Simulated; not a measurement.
The numbers below are computed, except where a source is named.
Species: F4+. Configuration: [He] 2s2 3s1 (not the ground configuration). Code: a radial shooting solver on a logarithmic mesh with Libxc functionals. Model: non-relativistic Kohn-Sham, r2SCAN, spin-unpolarised, spherical densities, point nucleus; meta-GGA in the generalised Kohn-Sham scheme.

Unscreened Slater integrals over Kohn-Sham orbitals (hartree). Empty in this configuration: 2p.

\begin{tabular}{lr}
integral & value \\ \hline
F0(3s,3s) & 0.41910 \\
F0(3s,2s) & 0.53660 \\
G0(3s,2s) & 0.039795 \\
F0(3s,1s) & 0.61008 \\
G0(3s,1s) & 0.024158 \\
F0(3s,2p) & 0.54337 \\
G1(3s,2p) & 0.050426 \\
F0(2s,2s) & 1.1140 \\
F0(2s,1s) & 1.5578 \\
G0(2s,1s) & 0.13809 \\
F0(2s,2p) & 1.1597 \\
G1(2s,2p) & 0.69061 \\
F0(1s,1s) & 5.3723 \\
F0(1s,2p) & 1.6858 \\
G1(1s,2p) & 0.25110 \\
F0(2p,2p) & 1.2288 \\
F2(2p,2p) & 0.58314 \\
\end{tabular}

The calculation behind this took 0.07 s (wall time) on one thread (processor not recorded).
